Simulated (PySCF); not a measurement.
**Unknown compound**

Molecular formula: C4H8N2Si2. Simulated spectra:

¹H NMR (400 MHz, computed): δ 5.30 (d, 1H), 4.90 (s, 6H), 2.19 (m, 1H).

¹³C{¹H} NMR (computed): δ 128.8 (C), 127.2 (C), 70.6 (CH), 7.0 (CH).

Computed data (PySCF 2.14.0 with density-fitted response routines): GFN2-xTB geometry, shielding tensors at PBE0/pcSseg-1 (GIAO). One conformer, isolated molecule, non-relativistic, averaged over atoms made equivalent by symmetry, fast rotation or ring inversion.

Shifts are taken against calculated references (same method and geometry level): TMS for ¹H and ¹³C.

Choose the structure that fits.
A. C=N[C@H]1[SiH2][C@H](C#N)[SiH2]1
B. N#C[C@@H]1C=C1N([SiH3])[SiH3]
C. C=N[SiH2][SiH2]/C=C/C#N
D. C=N[C@H]1[SiH2][C@@H](C#N)[SiH2]1
E. C=N[SiH2][SiH2]/C=C\C#N
F. CC1=C[SiH2]N[Si@H]1C#N

Answers

B. 

1. The formula gives 4 degrees of unsaturation (1 ring in the answer).
2. 4 carbon signals for 4 carbons: no two carbons are equivalent.
3. Carbon types of the structure: 2 × C, 2 × CH, leaving 6 H on heteroatoms.
4. δC 128.8: nitrile carbon; this is the usual window of a C≡N carbon, which has no attached hydrogen.
5. δC 127.2: alkene carbon bearing nitrogen; an sp2 carbon of a C=C bond.
6. δC 70.6: β carbon of an enol-ether or enamine type C=C; the O or N lone pair pushes π density onto this β carbon and shields it.
7. δC 7.0: three-membered-ring carbon; carbons of three-membered rings are unusually shielded.
8. δH 5.30: hydrogen on a β carbon of an enol-ether or enamine type C=C; a vinylic proton, deshielded by the sp2 carbon and the C=C anisotropy.

The others: C=N[SiH2][SiH2]/C=C/C#N would give 6 signals for carbon-bound and other non-exchanging H, not 3; C=N[C@H]1[SiH2][C@@H](C#N)[SiH2]1 would give 6 signals for carbon-bound and other non-exchanging H, not 3; C=N[SiH2][SiH2]/C=C\C#N would give 6 signals for carbon-bound and other non-exchanging H, not 3; C=N[C@H]1[SiH2][C@H](C#N)[SiH2]1 would give 6 signals for carbon-bound and other non-exchanging H, not 3; CC1=C[SiH2]N[Si@H]1C#N would give 5 signals for carbon-bound and other non-exchanging H, not 3.

Shifts are as computed. Against solution values, carbons near 30 ppm lie about +3 ppm off and those near 130 ppm about +5 ppm. Of 1309 compounds with measured shifts, 239 miss one by over three times the rms of a fit or turn the order of signals round; such compounds aren't used in these exercises. No couplings were computed; multiplicities are counted from neighbouring protons, with m where these are inequivalent, close in shift, in a saturated or five-membered ring or joined by F or P, and br s for small geminal =CH2 splittings.

Run times: 6 timed runs behind this (PBE0/pcSseg-1 NMR shielding; inputs of 16 atoms) took 35 to 72 s of wall time each (median 60 s), on one thread of Arm Neoverse N1 or Arm Neoverse V1. The hosts were shared, so the times are rough.
